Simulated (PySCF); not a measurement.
C₂H₃ClF₂Sn (SMILES C=[CH][Sn]([F])([F])[Cl]), singlet, geometry from GFN2-xTB (such geometries of metal compounds can be far from the true shape) (core potentials on Sn).

Input for PySCF:
```python
from pyscf import gto, scf, dft

mol = gto.Mole()
mol.atom = '''
    C    -2.98550004   -0.52998743    0.13425536
    C    -1.98466281   -0.52903542   -0.70602361
    Sn    0.06735409   -0.07371591    0.00101450
    F    -0.22848781    0.46528705    1.91869965
    F     1.07698581   -1.80798789    0.11618350
    Cl    1.62874785    1.40862595   -0.83279154
    H    -2.87184210   -0.29998621    1.18235755
    H    -3.98704517   -0.76997694   -0.20052402
    H    -2.01303532   -0.75243766   -1.75844090
'''
mol.basis = 'def2-sv(p)'
mol.ecp = {'Sn': 'def2-sv(p)'}
mol.verbose = 4
mol.max_memory = 1800
mol.build()

mf = dft.RKS(mol)
mf.xc = 'pbe0'
mf = mf.density_fit(auxbasis='def2-universal-jkfit')
mf.kernel()
```

What does this run give for the number of basis functions, nuclear repulsion energy, Mulliken (on the basis functions themselves) charges in atom order, dipole moment, HOMO energy?


```json
{
  "number_of_basis_functions": "106",
  "nuclear_repulsion_energy": "412.1565 Eh",
  "Mulliken (on the basis functions themselves) charges in atom order": "C1 -0.20, C2 -0.34, Sn3 1.12, F4 -0.44, F5 -0.43, Cl6 -0.23, H7 0.18, H8 0.16, H9 0.17",
  "dipole_moment": "4.80 D",
  "HOMO energy": "-9.33 eV"
}
```

Roughly what does it cost on one core?

roughly 12 core-seconds.
